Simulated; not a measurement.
```yaml
crystal:
  periodic: [false, false, false]
  atoms:
    - {symbol: C, position_ang: [-0.524820, 1.295277, -0.453094]}
    - {symbol: Se, position_ang: [-0.556288, 0.528608, 1.358248]}
    - {symbol: In, position_ang: [0.584360, -1.594339, 0.834880]}
    - {symbol: F, position_ang: [0.990316, -1.550169, -1.088767]}
    - {symbol: H, position_ang: [-1.554303, 1.471244, -0.756465]}
    - {symbol: H, position_ang: [0.021044, 2.234749, -0.405892]}
    - {symbol: H, position_ang: [-0.039000, 0.609991, -1.143873]}
    - {symbol: H, position_ang: [1.078711, -2.995361, 1.654953]}
basis:
  gaussian: {orbitals: def2-TZVPPP}
total_charge: -1
magnetization: {spin_polarized: true, initial_magnetization: 1}
hamiltonian: {xc: {name: B2GP-PLYP}}
output: {forces: true}
```

```sh
$ dft run in.yaml --threads 4 --pin off --events-out ev --progress --plain --max-ram 10444MiB
```

**Question.** How does the program answer? (Best estimate.)

**Answer.** The calculation gave: The program refused the input.
```
Error: <dir> can't be read: No such file or directory (os error 2)
```
